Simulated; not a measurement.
The same β-hydride elimination along the group F, Cl, Br.

Isolated molecules relaxed with PBE0-D4/def2-TZVP; ΔE leaves out vibrations. CCSD(T)/CBS is the MP2 limit (def2-TZVPP, def2-QZVPP) plus CCSD(T) − MP2 in def2-TZVPP, frozen cores. This one scheme is used for every species. For Br outer-core shells are correlated without core-valence functions, which leaves a few kJ/mol of doubt a bond. Scalar relativity is left out up to krypton. Each species was taken in one conformer, which may not be the lowest.

```csv
reaction,HF/CBS(def2) (kJ/mol)
`CC[Si]F` → `F[SiH]` + `C=C`,118
`CC[Si]Cl` → `[SiH]Cl` + `C=C`,112
`CC[Si]Br` → `[SiH]Br` + `C=C`,110
```

**Question.** Give the CCSD(T)/CBS values in the same order. (Estimate.)

**Answer.** The calculation gave: 151, 149, 149 kJ/mol.

Largest T1 diagnostic: 0.015, for `F[SiH]`.

Wall-clock times of runs on species here: MP2/def2-QZVPP single point (3 runs), 12 to 27 s each. They ran on 2 to 4 threads of Intel Xeon 6975P-C (where recorded). Some shared hosts; development build.
